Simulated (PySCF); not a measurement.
**Relativistic effects on the NMR shieldings of `C[Se]CB(O)O`, C2H7BO2Se**

Numbering as in the mapped SMILES `[CH3:1][Se:2][CH2:3][B:4]([OH:5])[OH:6]`. Hydrogens are named by the atom that carries them.

Level of theory for the GIAO shieldings: PBE0/pcJ-1 (dyall-v2z on Se), isolated molecule, Gaussian nuclear model, PBE0-D3(BJ)/def2-SVP geometry (PySCF 2.14.0).

Equivalent atoms are averaged.

Isotropic shieldings, non-relativistic:
| atoms | σ (ppm) |
| --- | --- |
| Se2 | 1788 |
| O5/O6 | 209.2 |
| C1 | 169.7 |
| C3 | 167.2 |
| B4 | 71.1 |
| H(C1) | 29.71 |
| H(C3) | 29.80 |
| H(O5)/H(O6) | 26.25 |

Question: How do these values change with scalar relativity and with spin–orbit coupling?

Answer: 
| atoms | place against the nearest atom past Zn | scalar change | spin change | σ, full (ppm) |
| --- | --- | --- | --- | --- |
| Se2 | itself | -13 | +273 | 2049 |
| O5/O6 | 3 bonds away | 0.0 | +3.6 | 212.9 |
| C1 | bonded | -1.4 | +10.9 | 179.1 |
| C3 | bonded | -1.5 | +8.7 | 174.3 |
| B4 | 2 bonds away | 0.0 | +0.9 | 71.9 |
| H(C1) | 2 bonds away | -0.03 | -0.14 | 29.54 |
| H(C3) | 2 bonds away | -0.03 | -0.16 | 29.61 |
| H(O5)/H(O6) | 4 bonds away | +0.01 | +0.07 | 26.32 |

Scalar change: spin-free X2C less non-relativistic. Spin change: spin–orbit X2C less spin-free X2C; at a heavy nucleus it also holds the spin-dependent field terms, which shield all compounds of the element alike (a few ppm at F already). Among H and C the largest spin change is at C1 (bonded): shielded by 10.9 ppm, so its chemical shift falls against a spin-free estimate.

Question: How much does spin–orbit coupling lower the total energy, and what happens to the HOMO–LUMO gap?

Answer: With screened-nuclear spin–orbit coupling the energy falls by 1.8 eV, nearly all of it in the cores of the heavy atoms; the gap stays at 6.79 eV.

Time and hardware: 3 timed runs behind this (PBE0/pcJ-1 Se:dyall-v2z NMR shielding; inputs of 13 atoms) took 81 s to 4.6 min of wall time each, on one thread of Arm Neoverse V1. The hosts were shared, so the times are rough.
